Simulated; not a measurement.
Molecular dynamics, step by step

CH6FNSi, singlet, PBE-D4/def2-SVP. Settings (timestep in fs, temperature in K, friction in 1/fs; T counts 30 degrees of freedom, while the starting velocities carry no drift of the centre of mass, so T starts below the set value):

```yaml
hamiltonian: {xc: pbe, dispersion: d4}
md: {n_steps: 40, timestep: 0.5, temperature: 700, ensemble: nvt_langevin, seed: 557, friction: 0.01, initial_velocities: maxwell_boltzmann}
```

Start, the saddle point found with PBE0-D4 in triple zeta (not stationary at another level):

Si1  (-0.377, 0.563, -0.023)
F2  (1.913, 0.258, -0.654)
N3  (-0.421, 0.354, -1.621)
H4  (1.208, 0.213, -1.350)
H5  (-0.542, 1.859, 0.691)
C6  (-0.291, -0.873, 1.122)
H7  (-0.651, 1.117, -2.243)
H8  (0.462, -0.702, 1.894)
H9  (-0.044, -1.779, 0.567)
H10  (-1.257, -1.011, 1.617)
(Å)

```json
{"step": "0", "time (fs)": "0.00", "potential energy less the start (meV)": "0.0", "kinetic energy (meV)": "814.3", "T (K)": "630"}
{"step": "2", "time (fs)": "1.00", "potential energy less the start (meV)": "59.9", "kinetic energy (meV)": "787.7", "T (K)": "609"}
{"step": "4", "time (fs)": "2.00", "potential energy less the start (meV)": "127.4", "kinetic energy (meV)": "777.6", "T (K)": "602"}
{"step": "6", "time (fs)": "3.00", "potential energy less the start (meV)": "180.7", "kinetic energy (meV)": "615.1", "T (K)": "476"}
{"step": "8", "time (fs)": "4.00", "potential energy less the start (meV)": "228.0", "kinetic energy (meV)": "564.3", "T (K)": "437"}
{"step": "10", "time (fs)": "5.00", "potential energy less the start (meV)": "287.8", "kinetic energy (meV)": "480.9", "T (K)": "372"}
{"step": "12", "time (fs)": "6.00", "potential energy less the start (meV)": "353.5", "kinetic energy (meV)": "420.2", "T (K)": "325"}
{"step": "14", "time (fs)": "7.00", "potential energy less the start (meV)": "401.1", "kinetic energy (meV)": "382.1", "T (K)": "296"}
{"step": "16", "time (fs)": "8.00", "potential energy less the start (meV)": "422.5", "kinetic energy (meV)": "343.4", "T (K)": "266"}
{"step": "18", "time (fs)": "9.00", "potential energy less the start (meV)": "411.5", "kinetic energy (meV)": "356.9", "T (K)": "276"}
{"step": "20", "time (fs)": "10.00", "potential energy less the start (meV)": "384.8", "kinetic energy (meV)": "412.5", "T (K)": "319"}
{"step": "22", "time (fs)": "11.00", "potential energy less the start (meV)": "362.4", "kinetic energy (meV)": "431.0", "T (K)": "333"}
{"step": "24", "time (fs)": "12.00", "potential energy less the start (meV)": "357.4", "kinetic energy (meV)": "453.1", "T (K)": "351"}
{"step": "26", "time (fs)": "13.00", "potential energy less the start (meV)": "341.7", "kinetic energy (meV)": "417.9", "T (K)": "323"}
{"step": "28", "time (fs)": "14.00", "potential energy less the start (meV)": "303.6", "kinetic energy (meV)": "560.9", "T (K)": "434"}
{"step": "30", "time (fs)": "15.00", "potential energy less the start (meV)": "268.3", "kinetic energy (meV)": "552.7", "T (K)": "428"}
{"step": "32", "time (fs)": "16.00", "potential energy less the start (meV)": "261.6", "kinetic energy (meV)": "605.1", "T (K)": "468"}
{"step": "34", "time (fs)": "17.00", "potential energy less the start (meV)": "286.8", "kinetic energy (meV)": "627.8", "T (K)": "486"}
{"step": "36", "time (fs)": "18.00", "potential energy less the start (meV)": "317.1", "kinetic energy (meV)": "610.2", "T (K)": "472"}
{"step": "38", "time (fs)": "19.00", "potential energy less the start (meV)": "307.9", "kinetic energy (meV)": "674.2", "T (K)": "522"}
{"step": "40", "time (fs)": "20.00", "potential energy less the start (meV)": "274.9", "kinetic energy (meV)": "790.1", "T (K)": "611"}
```

Step 2, positions (Å) and forces (eV/Å):

```
atom       x       y       z      Fx      Fy      Fz
 Si1  -0.373   0.559  -0.020   0.149  -0.286   0.245
  F2   1.909   0.261  -0.656   0.342   0.093   0.430
  N3  -0.417   0.361  -1.621   0.121  -0.553  -0.796
  H4   1.212   0.244  -1.364  -0.398  -0.155  -0.272
  H5  -0.555   1.802   0.712  -0.103   0.943   0.473
  C6  -0.299  -0.877   1.119  -0.025   0.521  -0.235
  H7  -0.601   1.122  -2.264  -0.214   0.443  -0.306
  H8   0.425  -0.665   1.902   0.576  -0.052   0.475
  H9  -0.057  -1.761   0.553   0.390  -0.876  -0.392
 H10  -1.257  -1.029   1.601  -0.838  -0.078   0.377
```

Step 14, positions (Å) and forces (eV/Å):

```json
{"atom": "Si1", "x": "-0.342", "y": "0.531", "z": "-0.006", "Fx": "-0.270", "Fy": "1.221", "Fz": "-0.717"}
{"atom": "F2", "x": "1.884", "y": "0.278", "z": "-0.670", "Fx": "-0.429", "Fy": "0.317", "Fz": "-0.163"}
{"atom": "N3", "x": "-0.410", "y": "0.399", "z": "-1.647", "Fx": "0.656", "Fy": "-0.089", "Fz": "-0.049"}
{"atom": "H4", "x": "1.156", "y": "0.358", "z": "-1.443", "Fx": "-0.021", "Fy": "-0.550", "Fz": "0.743"}
{"atom": "H5", "x": "-0.623", "y": "1.711", "z": "0.909", "Fx": "0.203", "Fy": "0.296", "Fz": "-0.368"}
{"atom": "C6", "x": "-0.336", "y": "-0.891", "z": "1.107", "Fx": "-0.383", "Fy": "-0.873", "Fz": "0.339"}
{"atom": "H7", "x": "-0.377", "y": "1.125", "z": "-2.368", "Fx": "-0.546", "Fy": "0.216", "Fz": "0.253"}
{"atom": "H8", "x": "0.277", "y": "-0.507", "z": "1.991", "Fx": "-0.004", "Fy": "-1.015", "Fz": "-0.820"}
{"atom": "H9", "x": "-0.004", "y": "-1.738", "z": "0.424", "Fx": "0.199", "Fy": "0.276", "Fz": "1.287"}
{"atom": "H10", "x": "-1.356", "y": "-1.124", "z": "1.547", "Fx": "0.595", "Fy": "0.200", "Fz": "-0.504"}
```

Step 28, positions (Å) and forces (eV/Å):

```json
{"atom": "Si1", "x": "-0.313", "y": "0.508", "z": "-0.004", "Fx": "-0.715", "Fy": "1.796", "Fz": "-1.050"}
{"atom": "F2", "x": "1.870", "y": "0.288", "z": "-0.685", "Fx": "0.092", "Fy": "0.010", "Fz": "0.780"}
{"atom": "N3", "x": "-0.403", "y": "0.426", "z": "-1.676", "Fx": "0.694", "Fy": "0.252", "Fz": "0.322"}
{"atom": "H4", "x": "1.062", "y": "0.253", "z": "-1.348", "Fx": "-0.223", "Fy": "-0.188", "Fz": "-0.736"}
{"atom": "H5", "x": "-0.590", "y": "1.741", "z": "0.919", "Fx": "0.334", "Fy": "-0.335", "Fz": "-0.638"}
{"atom": "C6", "x": "-0.390", "y": "-0.933", "z": "1.108", "Fx": "0.757", "Fy": "-0.707", "Fz": "-1.007"}
{"atom": "H7", "x": "-0.294", "y": "1.168", "z": "-2.418", "Fx": "-0.540", "Fy": "-0.545", "Fz": "1.190"}
{"atom": "H8", "x": "0.221", "y": "-0.628", "z": "1.953", "Fx": "0.105", "Fy": "0.142", "Fz": "0.933"}
{"atom": "H9", "x": "0.196", "y": "-1.732", "z": "0.609", "Fx": "-0.351", "Fy": "-0.337", "Fz": "0.061"}
{"atom": "H10", "x": "-1.407", "y": "-1.244", "z": "1.382", "Fx": "-0.153", "Fy": "-0.089", "Fz": "0.145"}
```

Last step (40):

Si1  (-0.303, 0.495, -0.020)
F2  (1.854, 0.284, -0.685)
N3  (-0.375, 0.432, -1.668)
H4  (0.979, 0.099, -1.408)
H5  (-0.479, 1.748, 0.661)
C6  (-0.415, -0.997, 1.106)
H7  (-0.369, 1.235, -2.302)
H8  (0.156, -0.744, 2.062)
H9  (0.253, -1.824, 0.831)
H10  (-1.433, -1.453, 1.274)
(Å)

The run took about 31 s on 4 CPU threads of an Arm Neoverse V1 (shared host).
